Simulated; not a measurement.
Harmonic frequencies (cm⁻¹) at PBE0-D4/def2-TZVP from the program: 40, 117, 145, 214, 271, 299, 377, 525, 605, 660, 888, 896, 948, 986, 1181, 1395, 2581, 3847.

Each molecule was computed in one conformer, which needn't be the lowest.

(1) Which molecule is it?
A. `O[SiH](S)S`
B. `[OH][SnH2][SeH]`
C. `FB1C=CO1`
D. `OB[Si](F)(F)Cl`

## Answers

(1) D.

Wall-clock times of runs on species here: PBE0-D4/def2-TZVP vibrational analysis (4 runs), 92 s to 2.2 min each. They ran on 2 to 4 threads of Arm Neoverse V1 or Arm Neoverse V2 (where recorded). Some shared hosts; development build.
